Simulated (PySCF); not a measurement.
PySCF input (TPSSh/def2-TZVPD):

```python
from pyscf import gto, scf, dft

mol = gto.M(
    atom='''
    O    -1.26086241   -0.78307349   -0.05683635
    B    -0.17650904   -0.10962302   -0.00795656
    O    -0.11286221    1.35319323    0.00031994
    O     1.16142137   -0.70197318    0.04694635
    H     0.74460991    1.66252637    0.30457658
    H     1.83636129   -0.05958372   -0.18823320
    ''',
    basis='def2-tzvpd',
    charge=-1,
    spin=0,
    verbose=4,
)

mf = dft.RKS(mol, xc='tpssh').density_fit(auxbasis='def2-universal-jkfit')
mf.grids.level = 3
mf.conv_tol = 1e-9
mf.max_cycle = 100
mf.max_memory = 1500
mf.kernel()
if not mf.converged:
    mf = mf.newton()
    mf.kernel(mf.make_rdm1())
mf.analyze()
```

End of the output:

```
Extra cycle  E= -252.001206853328  delta_E= 2.74e-10  |g|= 4.59e-05  |ddm|= 4.27e-05
converged SCF energy = -252.001206853328
**** SCF Summaries ****
Total Energy =                        -252.001206853328029
Nuclear Repulsion Energy =             105.254018016552649
One-electron Energy =                 -562.568832264369235
Two-electron Energy =                  205.313607394488542
Two-electron Coulomb Energy =          236.216675231436113
DFT Exchange-Correlation Energy =      -30.903067836947578
HOMO-LUMO gap [eV] =                     3.261475381165854
**** MO energy ****
MO #1   energy= -18.8504248248142  occ= 2
MO #2   energy= -18.8504162866987  occ= 2
MO #3   energy= -18.7406094594347  occ= 2
MO #4   energy= -6.48923436428767  occ= 2
MO #5   energy= -0.795394053466683 occ= 2
MO #6   energy= -0.756179355350334 occ= 2
MO #7   energy= -0.650417806087383 occ= 2
MO #8   energy= -0.306285099564677 occ= 2
MO #9   energy= -0.290122506205505 occ= 2
MO #10  energy= -0.198220416308089 occ= 2
MO #11  energy= -0.154118399662011 occ= 2
MO #12  energy= -0.104688710860001 occ= 2
MO #13  energy= -0.103418378483627 occ= 2
MO #14  energy= -0.0888308896753798 occ= 2
MO #15  energy= -0.0268085104554103 occ= 2
MO #16  energy= -0.00439577933071789 occ= 2
MO #17  energy= 0.115461231215114  occ= 0
MO #18  energy= 0.160905522177548  occ= 0
MO #19  energy= 0.173816870088716  occ= 0
MO #20  energy= 0.189407327091985  occ= 0
MO #21  energy= 0.20315799253691   occ= 0
MO #22  energy= 0.213287840647798  occ= 0
MO #23  energy= 0.222884624579377  occ= 0
MO #24  energy= 0.227569617354793  occ= 0
MO #25  energy= 0.24648659320859   occ= 0
MO #26  energy= 0.250385460498295  occ= 0
MO #27  energy= 0.267758112746207  occ= 0
MO #28  energy= 0.294481367721422  occ= 0
MO #29  energy= 0.297598236296318  occ= 0
MO #30  energy= 0.308605061597086  occ= 0
MO #31  energy= 0.344786351345659  occ= 0
MO #32  energy= 0.353508305009999  occ= 0
MO #33  energy= 0.359942782645251  occ= 0
MO #34  energy= 0.373679072524656  occ= 0
MO #35  energy= 0.374778738377564  occ= 0
MO #36  energy= 0.42047761338094   occ= 0
MO #37  energy= 0.423998480691387  occ= 0
MO #38  energy= 0.429863575320085  occ= 0
MO #39  energy= 0.429974329682489  occ= 0
MO #40  energy= 0.438670783041072  occ= 0
MO #41  energy= 0.44525492961343   occ= 0
MO #42  energy= 0.44903472497682   occ= 0
MO #43  energy= 0.453913471972174  occ= 0
MO #44  energy= 0.464889595373221  occ= 0
MO #45  energy= 0.484965246726446  occ= 0
MO #46  energy= 0.485539568556333  occ= 0
MO #47  energy= 0.508989950836867  occ= 0
MO #48  energy= 0.549932638334855  occ= 0
MO #49  energy= 0.611109651958547  occ= 0
MO #50  energy= 0.624613573963896  occ= 0
MO #51  energy= 0.632699251372351  occ= 0
MO #52  energy= 0.660880518108808  occ= 0
MO #53  energy= 0.661432191945499  occ= 0
MO #54  energy= 0.667915187093511  occ= 0
MO #55  energy= 0.683394927295165  occ= 0
MO #56  energy= 0.708282268426712  occ= 0
MO #57  energy= 0.711139664004485  occ= 0
MO #58  energy= 0.722984161388081  occ= 0
MO #59  energy= 0.746990938327667  occ= 0
MO #60  energy= 0.765390880536097  occ= 0
MO #61  energy= 0.765838674483465  occ= 0
MO #62  energy= 0.778743406067378  occ= 0
MO #63  energy= 0.784663918033134  occ= 0
MO #64  energy= 0.846905430064307  occ= 0
MO #65  energy= 0.871000338708047  occ= 0
MO #66  energy= 0.892911559223208  occ= 0
MO #67  energy= 0.92623571859368   occ= 0
MO #68  energy= 0.934099804726696  occ= 0
MO #69  energy= 0.950162685860227  occ= 0
MO #70  energy= 0.96459193684838   occ= 0
MO #71  energy= 0.999419603514242  occ= 0
MO #72  energy= 1.0189184407046    occ= 0
MO #73  energy= 1.02825609329773   occ= 0
MO #74  energy= 1.04817976447984   occ= 0
MO #75  energy= 1.09589667217229   occ= 0
MO #76  energy= 1.11161290569026   occ= 0
MO #77  energy= 1.12212285838938   occ= 0
MO #78  energy= 1.16553831752897   occ= 0
MO #79  energy= 1.18748899177291   occ= 0
MO #80  energy= 1.19816334262961   occ= 0
MO #81  energy= 1.30208910005457   occ= 0
MO #82  energy= 1.3076857156385    occ= 0
MO #83  energy= 1.40550905344701   occ= 0
MO #84  energy= 1.41337516666173   occ= 0
MO #85  energy= 1.44502118533651   occ= 0
MO #86  energy= 1.518501223856     occ= 0
MO #87  energy= 1.59092576091617   occ= 0
MO #88  energy= 1.63192972850595   occ= 0
MO #89  energy= 1.76936246966865   occ= 0
MO #90  energy= 1.78722174058022   occ= 0
MO #91  energy= 1.81050469629418   occ= 0
MO #92  energy= 1.83871923674796   occ= 0
MO #93  energy= 1.91259875050765   occ= 0
MO #94  energy= 1.97745043658248   occ= 0
MO #95  energy= 1.98238955936691   occ= 0
MO #96  energy= 2.05384448402776   occ= 0
MO #97  energy= 2.07527382343719   occ= 0
MO #98  energy= 2.120141260069     occ= 0
MO #99  energy= 2.18221229851927   occ= 0
MO #100 energy= 2.1832673739874    occ= 0
MO #101 energy= 2.26607775112613   occ= 0
MO #102 energy= 2.28800189411227   occ= 0
MO #103 energy= 2.31632668846223   occ= 0
MO #104 energy= 2.32887779121318   occ= 0
MO #105 energy= 2.3441544746725    occ= 0
MO #106 energy= 2.43706603176601   occ= 0
MO #107 energy= 2.47728073260655   occ= 0
[...]
```
